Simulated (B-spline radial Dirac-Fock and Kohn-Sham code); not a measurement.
## Binding energies of Pa⁴⁷⁺

System: Pa⁴⁷⁺, configuration [Kr] 4d8; nuclear rms radius 5.6995 fm (A = 231).

The run's input, task.json:

```json
{"items": [{
  "Z": 91,
  "q": 47,
  "cfg": [[1, 0, 2], [2, 0, 2], [2, 1, 6], [3, 0, 2], [3, 1, 6], [3, 2, 10], [4, 0, 2], [4, 1, 6], [4, 2, 8]],
  "A": 231,
  "rrms": 5.6995,
  "do": ["binding"]
}]}
```

Run with: `python xray_run.py task.json out`

Model: Dirac-Fock energy differences between relaxed states, corrected for Breit and QED terms. Program: a radial B-spline solver. No correlation. Energies are counted from the vacuum level. Subshells whose hole state is unreliable or did not converge are left out.

All terms are in eV, carry their sign (relaxation lowers the binding energy) and add up to the binding energy; ⟨r⟩ is the mean radius of the orbital in the initial state.

```
subshell  −ε (Koopmans)  relaxation    Gaunt  retardation  self-energy  vacuum polarisation  binding energy  ⟨r⟩ (bohr)
      1s       115642.9      -72.07  -513.25        49.73      -326.55                80.29        114861.1       0.014
      2s        23511.1      -31.33   -63.43         5.04       -52.97                12.52         23381.0       0.057
   2p1/2        22715.7      -36.88  -105.95        10.34        -4.35                 1.40         22580.3       0.047
   2p3/2        19086.1      -31.24   -68.21        16.00        -4.84                -0.37         18997.4       0.057
      3s         7619.1       -9.31   -13.49         1.11       -12.69                 2.98          7587.7       0.148
   3p1/2         7263.5      -10.44   -22.01         1.82        -1.38                 0.37          7231.8       0.139
   3p3/2         6404.0       -8.58   -14.03         3.39        -1.33                -0.11          6383.4       0.157
      4s         3364.2       -1.61    -4.22         0.42        -3.95                 0.93          3355.8       0.305
   4p1/2         3200.5       -1.75    -6.67         0.61        -0.42                 0.12          3192.4       0.301
   4p3/2         2931.7       -1.41    -4.23         1.12        -0.42                -0.04          2926.8       0.327
      4d         2648.1       -1.53    -2.37         0.38         0.15                -0.04          2644.7       0.323
```

For the deepest level, K (1s), the Breit terms make up -0.404 % of the binding energy, QED -0.214 % and orbital relaxation -0.063 %.

Spin-orbit splittings: 2p 3582.9 eV, 3p 848.5 eV, 4p 265.7 eV.

Going to the tabulated ground configuration of the next ion removes an electron from N4,5 (4d), computed at 2644.7 eV. NIST lists 2620 ± 4 eV as the ionisation energy of this species (theoretical), -24.74 eV from the computed value. Where a p, d or f shell is open in either ion the computed value averages over both j values and all terms, while the table refers to the lowest levels; that difference holds spin-orbit splitting (largest in heavy or highly charged ions), term energies where several electrons share open shells, and correlation, and it can reach 10 % or more.
